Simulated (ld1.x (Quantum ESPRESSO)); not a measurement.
# Plane-wave convergence, TM semilocal potential for Fe (Z = 26)

```
Element                 : Fe
Generator               : ld1.x (Quantum ESPRESSO) 7.5
Type                    : norm-conserving Troullier–Martins (semilocal form)
Functional              : PBEsol
Relativity              : scalar-relativistic
Frozen core             : [Ar]
Valence charge          : 8
Reference configuration : 3d6 4s0 4p0 (charge +2)
Partial waves           : 4s (bound, empty): rc 2.30 bohr; 4p (bound, empty): rc 3.22 bohr; 3d (bound): rc 1.45 bohr
Local potential         : the d channel
Core correction         : none
```

The pseudo-atom Hamiltonian at the reference potential is diagonalised in spherical Bessel functions j_l(qr) that vanish at 20 bohr, with q² up to the cutoff. All-electron valence levels (Ry): 4s -1.4695, 4p -1.0347, 3d -1.8878.

**Question.** How do the lowest levels (Ry) of each channel move with the cutoff, and are there ghosts?

**Answer.**

| cutoff (Ry) | s #1 | p #1 | d #1 | Σ f·Δε (mRy) |
| --- | --- | --- | --- | --- |
| 8 | -1.4634 | -1.0340 | -0.6794 | 7250.6 |
| 21 | -1.4688 | -1.0347 | -0.7900 | 6586.9 |
| 45 | -1.4694 | -1.0347 | -1.2797 | 3648.6 |
| 70 | -1.4695 | -1.0347 | -1.7842 | 621.7 |
| 120 | -1.4695 | -1.0347 | -1.8873 | 2.7 |
| 230 | -1.4695 | -1.0347 | -1.8878 | 0.1 |
| 400 | -1.4695 | -1.0347 | -1.8878 | 0.0 |

Result: no extra level below or beside the all-electron valence levels (s, p, d tested); the semilocal form is local in each channel, so this says nothing of the separable form that plane-wave codes build from it; 10 mRy is reached at 110 Ry and 1 mRy at 180 Ry.

Timing: the run behind this took 2.1 s of wall time on one thread (processor not recorded).
